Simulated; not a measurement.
One start relaxed at several levels (unnamed code in def2-TZVP with def2 ECPs; the program runs unrestricted): [SnCl2]+, multiplicity 4.

```xyz
3

Sn     0.0304     0.0154     1.0224
Cl     1.1398     1.3593    -0.5029
Cl    -1.1702    -1.3746    -0.5196
```
Charge +1, spin multiplicity 4.

Bonds are judged by distance (1.2 times the sum of covalent radii, 1.32 for bridging hydrogen, 1.5 where pieces are held stiffly; atoms across a flat four-ring of two O, N, S or halogen bridges, and doubly bridged s-block atoms, are not joined).

The multiplicity alone is fixed; the levels may sit in different spatial states.

```json
[
 {"level": "PBE", "first stationary point": "minimum", "lowering from it (kcal/mol)": "0.0", "final structure": "same bonds, bent, 72°, with the ligands Cl···Cl only 2.88 Å apart", "point group": "C2v", "Cl–Sn bonds (Å)": "2.459", "lowest mode (cm⁻¹)": "126", "rough cost (core-s, shared machine)": "200"},
 {"level": "r2SCAN", "first stationary point": "minimum", "lowering from it (kcal/mol)": "0.0", "final structure": "same bonds, bent, 72°, with the ligands Cl···Cl only 2.84 Å apart", "point group": "C2v", "Cl–Sn bonds (Å)": "2.415", "lowest mode (cm⁻¹)": "139", "rough cost (core-s, shared machine)": "400"},
 {"level": "B3LYP (VWN5)", "first stationary point": "minimum", "lowering from it (kcal/mol)": "0.0", "final structure": "same bonds, bent, 71°, with the ligands Cl···Cl only 2.87 Å apart", "point group": "C2v", "Cl–Sn bonds (Å)": "2.462", "lowest mode (cm⁻¹)": "136", "rough cost (core-s, shared machine)": "200"},
 {"level": "PBE0", "first stationary point": "minimum", "lowering from it (kcal/mol)": "0.0", "final structure": "same bonds, bent, 70°, with the ligands Cl···Cl only 2.77 Å apart", "point group": "C2v", "Cl–Sn bonds (Å)": "2.407", "lowest mode (cm⁻¹)": "158", "rough cost (core-s, shared machine)": "100"}
]
```

Spin–orbit coupling is left out, which matters for heavy atoms.
PBE: At this level the state lies 89.2 kcal/mol above the end found at multiplicity 2.
PBE: At the end point <S²> = 3.75.
r2SCAN: At this level the state lies 88.3 kcal/mol above the end found at multiplicity 2.
r2SCAN, B3LYP (VWN5), PBE0: At the end point <S²> = 3.76.
B3LYP (VWN5): At this level the state lies 91.6 kcal/mol above the end found at multiplicity 2.
PBE0: At this level the state lies 91.4 kcal/mol above the end found at multiplicity 2.
